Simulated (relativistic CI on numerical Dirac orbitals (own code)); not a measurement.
# Electric-dipole lines of Lv⁹¹⁺

Computed by Dirac-Coulomb-Breit CI, KLI orbitals optimised for each configuration, model QED, unscaled Slater integrals (own radial code, finite nucleus).

Configuration list (outside the closed core [Ne]): 3s2 3p6 3d7, 3s2 3p5 3d8, 3s2 3p4 3d9, 3s 3p6 3d8, 3p6 3d9, 3s2 3p6 3d6 4s, 3s 3p5 3d9, 3s2 3p6 3d6 4p, 3s2 3p6 3d6 4d, 3s2 3p4 3d8 4s, 3s2 3p5 3d7 4s, 3s2 3p6 3d6 4f, 3s2 3p6 3d5 4s2, 3s2 3p4 3d8 4p, 3s2 3p5 3d7 4p, 3s2 3p6 3d6 5s. Levels of other configurations are missing.

| λ vac (Å) | Lower | Upper | A (s⁻¹) | log gf | S velocity/length |
| --- | --- | --- | --- | --- | --- |
| 2.1898 | 3s2 3p6 3d7 4F_9/2 [1] | 3s2 3p5 3d7 4s 4D°_7/2 [176] | 9.46e+13 | -0.26 | 0.96 |
| 2.1962 | 3s2 3p6 3d7 4F_9/2 [1] | 3s2 3p5 3d7 4s 2F°_7/2 [174] | 1.80e+14 | 0.02 | 0.95 |
| 2.1995 | 3s2 3p6 3d7 4F_9/2 [1] | 3s2 3p5 3d7 4s 4F°_9/2 [172] | 1.45e+14 | 0.02 | 0.96 |
| 2.2202 | 3s2 3p6 3d7 4F_9/2 [1] | 3s2 3p5 3d7 4s 2G°_9/2 [158] | 1.74e+14 | 0.11 | 0.95 |
| 2.2233 | 3s2 3p6 3d7 2D_5/2 [3] | 3s2 3p5 3d7 4s 2F°_7/2 [167] | 2.20e+14 | 0.12 | 0.95 |
| 2.2244 | 3s2 3p6 3d7 4F_9/2 [1] | 3s2 3p5 3d7 4s 4G°_11/2 [155] | 1.45e+14 | 0.11 | 0.96 |
| 2.2273 | 3s2 3p6 3d7 4F_9/2 [1] | 3s2 3p5 3d7 4s 4G°_11/2 [152] | 1.60e+14 | 0.16 | 0.95 |
| 2.2288 | 3s2 3p6 3d7 2P_3/2 [2] | 3s2 3p5 3d7 4s 2D°_5/2 [159] | 1.49e+14 | -0.18 | 0.95 |
| 2.3985 | 3s2 3p6 3d7 4F_9/2 [1] | 3s2 3p6 3d6 4p 2H°_11/2 [109] | 1.08e+14 | 0.05 | 0.99 |
| 2.3990 | 3s2 3p6 3d7 4F_9/2 [1] | 3s2 3p6 3d6 4p 4F°_9/2 [108] | 1.00e+14 | -0.06 | 0.99 |
| 2.4020 | 3s2 3p6 3d7 2H_11/2 [7] | 3s2 3p6 3d6 4p 2H°_11/2 [199] | 1.25e+14 | 0.11 | 0.99 |
| 2.4023 | 3s2 3p6 3d7 4F_9/2 [1] | 3s2 3p6 3d6 4p 4D°_7/2 [104] | 8.25e+13 | -0.24 | 0.99 |
| 2.9907 | 3s2 3p6 3d7 2H_9/2 [15] | 3s2 3p5 3d8 2F°_7/2 [132] | 2.39e+14 | 0.41 | 0.93 |
| 3.0007 | 3s2 3p6 3d7 2G_7/2 [16] | 3s2 3p5 3d8 2D°_5/2 [131] | 2.09e+14 | 0.23 | 0.93 |
| 3.0071 | 3s2 3p6 3d7 4F_9/2 [5] | 3s2 3p5 3d8 2G°_9/2 [71] | 1.09e+14 | 0.17 | 0.95 |
| 3.0115 | 3s2 3p6 3d7 4F_7/2 [4] | 3s2 3p5 3d8 4D°_7/2 [70] | 1.02e+14 | 0.04 | 0.95 |
| 3.0165 | 3s2 3p6 3d7 2H_11/2 [7] | 3s2 3p5 3d8 2G°_9/2 [71] | 2.43e+14 | 0.52 | 0.92 |
| 3.0173 | 3s2 3p6 3d7 4F_9/2 [5] | 3s2 3p5 3d8 4D°_7/2 [70] | 1.00e+14 | 0.04 | 0.93 |
| 3.0187 | 3s2 3p6 3d7 2F_7/2 [10] | 3s2 3p5 3d8 2F°_5/2 [73] | 1.96e+14 | 0.21 | 0.93 |
| 3.0293 | 3s2 3p6 3d7 4P_5/2 [8] | 3s2 3p5 3d8 4D°_7/2 [70] | 1.24e+14 | 0.13 | 0.98 |
| 3.0341 | 3s2 3p6 3d7 2H_9/2 [15] | 3s2 3p5 3d8 2H°_9/2 [130] | 1.47e+14 | 0.31 | 0.94 |
| 3.1517 | 3s2 3p5 3d8 2F°_7/2 [21] | 3s 3p6 3d8 2D_5/2 [102] | 2.13e+14 | 0.28 | 0.99 |
| 3.1534 | 3s2 3p5 3d8 4G°_11/2 [18] | 3s 3p6 3d8 4F_9/2 [98] | 2.67e+14 | 0.60 | 0.98 |
| 3.1576 | 3s2 3p5 3d8 4G°_9/2 [29] | 3s 3p6 3d8 4F_7/2 [183] | 2.29e+14 | 0.44 | 0.98 |
| 9.6616 | 3s2 3p6 3d7 4F_9/2 [1] | 3s2 3p5 3d8 2F°_7/2 [24] | 1.73e+13 | 0.29 | 0.81 |
| 9.7624 | 3s2 3p6 3d7 4F_9/2 [5] | 3s2 3p5 3d8 2G°_7/2 [38] | 1.38e+13 | 0.20 | 0.80 |
| 9.7971 | 3s2 3p6 3d7 2D_5/2 [3] | 3s2 3p5 3d8 2P°_3/2 [27] | 1.30e+13 | -0.13 | 0.85 |
| 9.8206 | 3s2 3p6 3d7 2H_11/2 [7] | 3s2 3p5 3d8 2G°_9/2 [39] | 1.42e+13 | 0.31 | 0.79 |
| 9.9376 | 3s2 3p6 3d7 2D_5/2 [3] | 3s2 3p5 3d8 2D°_5/2 [26] | 8.89e+12 | -0.10 | 0.89 |
| 10.044 | 3s2 3p6 3d7 4F_9/2 [1] | 3s2 3p5 3d8 4F°_9/2 [22] | 8.80e+12 | 0.12 | 0.85 |

Terms are leading LS components. Brackets give the number of a level in order of energy, since labels repeat. The list gives strong lines, with weight on those to low levels, among the lowest 200 of 2739 levels, so that lines to higher ones, which can be the strongest, are missing. Levels whose partners in the same complex of configurations lie outside the list can be far off, and so can their lines. Rates are taken at the computed energies, electric ones in the length gauge. A velocity-to-length ratio far from 1 marks an uncertain rate.

At this charge energies of transitions that change n are usually good to better than 1 %, and those within a shell (Δn = 0) to a few per cent.

LS names give the leading component of a level, which can be under half, so a name can repeat, a term be missing and a line seem to break the LS rules.

Cost: the run behind this took 1.1 s (wall time) on one thread (processor not recorded).
